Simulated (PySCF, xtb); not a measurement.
Al2(mu-H)2(Me)4 (C4H14Al2), SMILES [CH3][AlH][CH3].[CH3][AlH][CH3] (of the two monomers; the molecule is their bridged dimer), neutral, multiplicity 1.

GFN2-xTB (xtb) at its own geometry gives an orbital gap of 4.30 eV and a dipole moment of 0.01 D.

The structure is a stationary point at B3LYP-D3(BJ)/def2-SVP. The isomer is the one that the SMILES or the coordinates give; other isomers of the formula were not compared.

Task: What does PBE/def2-TZVP run with PySCF give? (An estimate is asked for; the answer gives what the named calculation found.)

Result: gap 5.74 eV (levels -6.42 and -0.68 eV), dipole 0.00 D.
